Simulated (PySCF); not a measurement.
Ga(H)2(Me)(OH2) (CH7GaO), SMILES O.[CH3][GaH2] (of its parts, which are bonded in the computed structure), neutral, multiplicity 1.

Geometry: ωB97X-D3(BJ)/def2-SVP.

Two levels are set side by side: TDA-PBE/def2-SVPD (PySCF) and TDA-PBE0/def2-SVPD (PySCF). Vertical, same geometry. The lowest singlet is HOMO→LUMO 100 % with PBE and HOMO→LUMO 98 % with the other functional; states are paired by order. Differences are taken from unrounded values.

| quantity | TDA-PBE0 |
|---|---|
| lowest singlet excitation (eV) | 5.59 |
| lowest triplet excitation (TDA) (eV) | 5.39 |
| first bright state (f over 0.05) (eV) | 7.46 |
| its oscillator strength | 0.15 |

Problem. What does TDA-PBE give, and how far is it from TDA-PBE0? (Estimate from the structure and the level; the computed values follow.)

Solution. 
```tsv
quantity	TDA-PBE	TDA-PBE minus TDA-PBE0
lowest singlet excitation (eV)	4.68	-0.90
lowest triplet excitation (TDA) (eV)	4.56	-0.83
first bright state (f over 0.05) (eV)	6.82	-0.64
its oscillator strength	0.09	-0.06
```

A lower first singlet is the usual sign of a functional without exact exchange. Differences between two approximate levels are no errors against the true value.

Rough cost on one machine, each run with all the roots and properties that it gave: TDA-PBE0 against TDA-PBE about 2 times.
